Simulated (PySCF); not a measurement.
Input of a run (PBE0-D3(BJ)/def2-SVP geometry optimisation, gas phase, def2 core potentials past Kr (PySCF 2.14.0)), started from GFN2-xTB:
```
{"job": {"xc": "PBE0", "basis": "def2-SVP", "d3": "d3bj", "grid": 1, "maxiter": 30, "shake": 0.03, "kind": "geom"}, "charge": 0, "multiplicity": 1}
Tc     0.062520    -0.078130    -0.008740
Cl    -0.042080     0.018880     2.396680
C     -0.056720    -0.017310    -1.991530
O      0.104240    -0.008080    -3.120870
C      1.947550    -0.008620     0.154780
O      3.044220     0.032610     0.450370
C     -1.924650    -0.017410     0.203760
O     -2.999700     0.001390     0.486320
C     -0.015200     1.970170     0.254220
O     -0.024920     3.040390     0.520280
C     -0.014480    -1.964400     0.218860
O      0.034690    -3.052250     0.486850
```

Output (energies in Eh, forces in Eh/bohr):
```
step   0  E = -1106.48197691  max force = 0.080992
step   1  E = -1106.50040168  max force = 0.025625
step   2  E = -1106.50223034  max force = 0.009382
step   3  E = -1106.50306219  max force = 0.011892
step   4  E = -1106.50374407  max force = 0.002282
step   5  E = -1106.50387141  max force = 0.001209
step   6  E = -1106.50393027  max force = 0.001202
step   7  E = -1106.50395182  max force = 0.000554
step   8  E = -1106.50395382  max force = 0.000212
optimisation converged
```

Question: Summarise the run.

Answer: The energy falls by 13.8 kcal/mol over 9 energy and gradient evaluations, the largest force component goes from 0.0810 to 2.1e-04 Eh/bohr, and the atoms move by 0.141 Å rms after alignment. The bond that changes most is Tc1–C5 (ends: technetium bonded to 5 C and Cl; carbon bonded to O and Tc), which lengthens by 0.106 Å. Bonds longer at the end by more than 0.005 Å: 6 of 11; shorter: 2. Among the angles that change most is Tc1–C3–O4, from 168.4° to 180.0°. The energy never rose by more than 1e-6 Eh on the way. The first step brought 84 % of the lowering.

Question: What are the final bond lengths?

Answer: Tc1–Cl2 2.461 Å, Tc1–C3 1.923 Å, Tc1–C5 1.999 Å, Tc1–C7 1.998 Å, Tc1–C9 1.998 Å, Tc1–C11 1.999 Å, C3–O4 1.146 Å, C5–O6 1.135 Å, C7–O8 1.135 Å, C9–O10 1.135 Å, C11–O12 1.135 Å. Numbering counts from 1 in the input's order; the species is TcCl(CO)5 (`[O+]#[C-]->[Tc]([Cl])(<-[C-]#[O+])(<-[C-]#[O+])(<-[C-]#[O+])<-[C-]#[O+]`).

The run used 189 basis functions and 76 SCF cycles in all.

No frequency check.

Time and hardware: the PBE0-D3(BJ)/def2-SVP geometry optimisation behind this (12 atoms in its input) needed 3.4 min of wall time on one thread of Intel Xeon Platinum 8488C, with a peak memory of 0.9 GiB. The host was shared with other jobs.
